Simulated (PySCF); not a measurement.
Highest occupied level (eV) of eight boron compounds: PBE beside M06-2X, computed with PySCF for isolated molecules in the bases named; differences from unrounded values. The eight are the first of their class met in an unordered collection, after screening for sound electronic states; none was chosen by its value. Each molecule has one DFT geometry for both levels.

```tsv
molecule	basis	M06-2X	PBE	difference
boron monoxide dimer (B₂O₂), SMILES O=BB=O	def2-TZVPD	-12.56	-9.47	3.08
BCl₃, SMILES ClB(Cl)Cl	def2-TZVPD	-10.51	-7.73	2.79
C4H8BN, SMILES CB1C=N[C@H]1C	def2-TZVP	-8.12	-5.57	2.55
C2BFN2O2, SMILES N(B(F)N=C=O)=C=O	def2-TZVP	-10.50	-7.61	2.90
C₃H₅BFN, SMILES NB1C=C[C@@H]1F	def2-TZVP	-8.91	___	___
C4H8BN, SMILES C1(B(CC=1)N)C	def2-TZVP	-8.01	___	___
C2H6BFO2, SMILES COB(O)CF	def2-TZVP	-10.24	___	___
C4H7BN2, SMILES C1B(C)C=NCN=1	def2-TZVP	-7.88	-5.11	2.77
```

**Question.** Fill in the missing entries. (Estimate from the structure and the level; the computed values follow.)

**Answer.** 
- C2H6BFO2, SMILES COB(O)CF, PBE: -7.08
- C2H6BFO2, SMILES COB(O)CF, difference: 3.17
- C₃H₅BFN, SMILES NB1C=C[C@@H]1F, PBE: -6.29
- C₃H₅BFN, SMILES NB1C=C[C@@H]1F, difference: 2.62
- C4H8BN, SMILES C1(B(CC=1)N)C, PBE: -5.73
- C4H8BN, SMILES C1(B(CC=1)N)C, difference: 2.28

PBE lies below M06-2X in 0 and above it in 8 of the eight; the mean signed difference is 2.77 and the largest 3.17 eV.
